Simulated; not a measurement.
Series TiX3: PBE-D4/def2-TZVP single points on relaxed structures, gas phase. HOMO and LUMO are taken over both spins. The spins of the ions were chosen, not always searched. The structures are stationary points that may keep the symmetry of their start.

```json
{"species": "TiBr3", "atoms": "4", "state": "doublet; oxidised ion singlet", "geometry": "PBE-D4/def2-SVP", "HOMO (eV)": "-5.45", "LUMO (eV)": "-4.39", "gap (eV)": "1.06", "vertical IE (eV)": "8.24", "point group (within 0.1 Å)": "D3h"}
{"species": "TiCl3", "atoms": "4", "state": "doublet; oxidised ion singlet", "geometry": "r2SCAN-D4/def2-SVP", "HOMO (eV)": "-5.50", "LUMO (eV)": "-4.39", "gap (eV)": "1.11", "vertical IE (eV)": "8.55", "point group (within 0.1 Å)": "D3h"}
{"species": "TiF3", "atoms": "4", "state": "doublet; oxidised ion singlet", "geometry": "PBE-D4/def2-TZVP", "HOMO (eV)": "-5.35", "LUMO (eV)": "-4.02", "gap (eV)": "1.33", "vertical IE (eV)": "9.16", "point group (within 0.1 Å)": "D3h"}
{"species": "TiMe3 (C3H9Ti)", "atoms": "13", "state": "doublet; oxidised ion singlet", "geometry": "PBE-D4/def2-SVP", "HOMO (eV)": "-3.92", "LUMO (eV)": "-2.69", "gap (eV)": "1.22", "vertical IE (eV)": "6.83", "point group (within 0.1 Å)": "–"}
```

The gap (eV) runs from 1.06 (TiBr3) to 1.33 (TiF3). The vertical IE (eV) runs from 6.83 (TiMe3) to 9.16 (TiF3).

Run times: 16 of the runs behind this (inputs of 4 to 13 atoms) took 0.9 to 28 s of wall time each (median 4 s), on 4 threads of Arm Neoverse V1. Among them: PBE-D4/def2-TZVP single point (8 runs, 4 to 13 atoms), 0.9 to 5.5 s each; r2SCAN-D4/def2-SVP relaxation (4 atoms), 28 s. This isn't a like-for-like benchmark. The hosts were shared, so the times are rough. The program was a development build.
